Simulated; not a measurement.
Reactions of `O[SiH](O)[SiH2]Cl`.

Isolated molecules relaxed with PBE0-D4/def2-TZVP; ΔE leaves out vibrations. CCSD(T)/CBS is the MP2 limit (def2-TZVPP, def2-QZVPP) plus CCSD(T) − MP2 in def2-TZVPP, frozen cores. This one scheme is used for every species, atoms too. Functionals use def2-TZVPP. Open shells (•) are unrestricted, without spin–orbit coupling. Spin–orbit coupling would lower the free atoms: a little for Cl. One conformer a species, not always the lowest.

```
                                                               reaction  MP2/CBS(def2) (kcal/mol)  PBE-D4 (kcal/mol)  B2PLYP (kcal/mol)
                  `O[SiH](O)[SiH2]Cl` + H–F → `O[SiH](F)[SiH2]Cl` + H₂O                     -10.4              -11.0              -11.3
                         `O[SiH](O)[SiH2]Cl` → Cl• + `O[SiH](O)[SiH2]`•                     113.3              105.2              103.3
 `O[SiH](O)[SiH2]Cl` + `O[SiH](O)F` → `O[SiH](F)O[SiH2]Cl` + `O[SiH2]O`                     -34.6              -26.5              -33.6
               `O[SiH](O)[SiH2]Cl` + `NBO` → `NBO[SiH2]Cl` + `O[SiH2]O`                     -30.7              -22.5              -30.1
               `O[SiH](O)[SiH2]Cl` + `C=C` → `C=C[SiH2][SiH](O)O` + HCl                      22.3               20.0               22.3
`O[SiH](O)[SiH2]Cl` + `O[SiH](O)S` → `O[SiH](O)S[SiH](O)O` + `[SiH3]Cl`                     -26.7              -22.1              -23.6
`O[SiH](O)[SiH2]Cl` + `C[SiH](O)O` → `C[SiH](O)O[SiH](O)O` + `[SiH3]Cl`                     -39.4              -31.6              -38.7
```

Give the CCSD(T)/CBS values in the same order. (Best estimate.)

Computed: -10.8, 107.7, -32.9, -29.0, 21.5, -24.2, -38.3 kcal/mol.

Largest T1 diagnostic: 0.014, for `O[SiH](O)[SiH2]`•.

Wall times of runs on species here (2 to 15 atoms): PBE-D4/def2-TZVPP single point (18 runs), 0.2 to 4.2 s each on 2 to 4 threads, plus one NVIDIA H100 GPU for 3 of the runs; PBE0-D4/def2-TZVP vibrational analysis (14 runs), 0.8 s to 3.3 min each on 2 to 4 threads. They ran on various AMD EPYC and Arm Neoverse processors (where recorded). Some hosts and some GPUs were shared, and the program was a development build.
